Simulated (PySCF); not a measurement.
CH₆N₂O₂Si.
Atom-mapped SMILES: `[NH2:1][SiH:2]([NH2:3])[C:4](=[O:5])[OH:6]` (hydrogens: H7, H8 on N1; H9 on Si2; H10, H11 on N3; H12 on O6)

Computed with PBE0-D3(BJ)/def2-SVP geometry optimisation, gas phase in PySCF 2.14.0.

Some entries are withheld. Bonds in one row agree within 0.01 Å.

```json
{"coordinate": "N1–Si2, Si2–N3", "value": "?"}
{"coordinate": "Si2–C4", "value": "?"}
{"coordinate": "C4=O5", "value": "1.206 Å"}
{"coordinate": "C4–O6", "value": "?"}
{"coordinate": "N1–H7 and 3 like bonds", "value": "1.014 Å"}
{"coordinate": "Si2–H9", "value": "1.497 Å"}
{"coordinate": "O6–H12", "value": "0.974 Å"}
{"coordinate": "N1–Si2–N3", "value": "110.0°"}
{"coordinate": "N1–Si2–C4", "value": "?"}
{"coordinate": "N3–Si2–C4", "value": "?"}
{"coordinate": "Si2–C4–O5", "value": "?"}
{"coordinate": "Si2–C4–O6", "value": "114.3°"}
{"coordinate": "O5–C4–O6", "value": "?"}
```

**Question.** Fill in the missing values.

**Answer.** 
- N1–Si2, Si2–N3 = 1.715 Å, drawn single (silicon-bound nitrogen to SiH silicon); 0.10 Å below the sum of covalent radii, 1.82 Å.
- Si2–C4 = 1.931 Å, drawn single (SiH silicon to carbonyl carbon); 0.09 Å above the sum of covalent radii, 1.84 Å.
- C4–O6 = 1.349 Å, drawn single (carbonyl carbon to acid hydroxyl oxygen); 0.04 Å below the sum of covalent radii, 1.39 Å.
- N1–Si2–C4 = 103.1°, at the SiH silicon; the outer atoms are 2.860 Å apart.
- N3–Si2–C4 = 114.9°, at the SiH silicon; the outer atoms are 3.076 Å apart.
- Si2–C4–O5 = 124.1°, at the carbonyl carbon; the outer atoms are 2.791 Å apart.
- O5–C4–O6 = 121.6°, at the carbonyl carbon; the outer atoms are 2.231 Å apart.

Radii are Cordero's, carbon taken as 0.76, 0.73 or 0.69 Å for four, three, and two or fewer neighbours.

Stationary, but not proved a minimum. The numbers are those of one conformer (H–N1–Si2–N3 -150° and 62°, N1–Si2–N3–H 55° and -161°, N1–Si2–C4–O5 -154°, Si2–C4–O6–H 179°).

Run time: the PBE0-D3(BJ)/def2-SVP geometry optimisation behind this (12 atoms in its input) took 68 s of wall time on one thread of Arm Neoverse V2, with a peak memory of 0.5 GiB. The host was shared, so the time is rough.
